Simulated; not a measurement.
Species: the tennessine ion Ts17+. Configuration: [Rn] 5f14 (not the ground configuration). All-electron calculation, Dirac Kohn-Sham, PBE, spin-unpolarised, spherical densities, finite nucleus; Fermi nuclear charge, rms radius 6.13 fm (estimated from 0.836 A^(1/3) + 0.57 fm). Program: a radial shooting solver on a logarithmic mesh with Libxc functionals.

Unscreened Slater integrals over Kohn-Sham orbitals (cm^-1). Large and small components are both included.

F0(6p3/2,6p3/2): 198420
F2(6p3/2,6p3/2): 109540
F0(6p3/2,5f7/2): 231270
F2(6p3/2,5f7/2): 93687
G2(6p3/2,5f7/2): 36803
G4(6p3/2,5f7/2): 31653
F0(6p3/2,5f5/2): 232300
F2(6p3/2,5f5/2): 92376
G2(6p3/2,5f5/2): 34722
G4(6p3/2,5f5/2): 30177
F0(6p3/2,6p1/2): 213580
G2(6p3/2,6p1/2): 95158
F0(5f7/2,5f7/2): 318920
F2(5f7/2,5f7/2): 164520
F4(5f7/2,5f7/2): 110940
F6(5f7/2,5f7/2): 83041
F0(5f7/2,5f5/2): 322180
F2(5f7/2,5f5/2): 165960
F4(5f7/2,5f5/2): 111880
G2(5f7/2,5f5/2): 165290
G4(5f7/2,5f5/2): 111490
G6(5f7/2,5f5/2): 83459
F0(5f7/2,6p1/2): 263790
G4(5f7/2,6p1/2): 56765
F0(5f5/2,5f5/2): 325560
F2(5f5/2,5f5/2): 167620
F4(5f5/2,5f5/2): 113010
F0(5f5/2,6p1/2): 265330
G2(5f5/2,6p1/2): 69434
F0(6p1/2,6p1/2): 236150

The calculation behind this needed 0.24 s of wall time on one thread (processor not recorded).
